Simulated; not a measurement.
Program: an electronic-structure code. Geometries: PBE0-D4/def2-TZVP. ΔE: electronic, gas phase. CBS: MP2 limit from def2 TZ/QZ plus the TZ coupled-cluster correction, frozen cores. DFT in def2-TZVPP. Each species was taken in one conformer, which may not be the lowest.

`C[CH2][AlH][CH2]C` + `CCCOC(=O)CCCl` → `C[CH2][AlH][CH3]` + `CCCCOC(=O)CCCl`  (formal exchange of groups at the Al–C bond)

```tsv
level	ΔE (kJ/mol)
B2PLYP	-17.0
SCS-MP2/def2-QZVPP	-17.7
```

Question: What does CCSD(T)/CBS give? (An estimate is asked.)

Answer: the program gave: -18.9 kJ/mol. The listed levels differ from it by 1.9, 1.2 kJ/mol.

Largest T1 diagnostic among the species: 0.012.

In def2-TZVPP, CCSD(T) changes the Hartree–Fock value by −4.6 kJ/mol (the triples alone add −0.8 kJ/mol) and MP2 changes it by −5.5 kJ/mol.

CCSD(T)/CBS has its own doubt, a few kJ/mol and more with outer-core shells, so smaller differences from it don't rank the levels.

Wall times of runs on species here: PBE0-D4/def2-TZVP vibrational analysis (2 runs), 2 to 5 min each. They ran on 4 threads of Arm Neoverse V1 or Intel Xeon at 2.8 GHz. Shared hosts; development build.
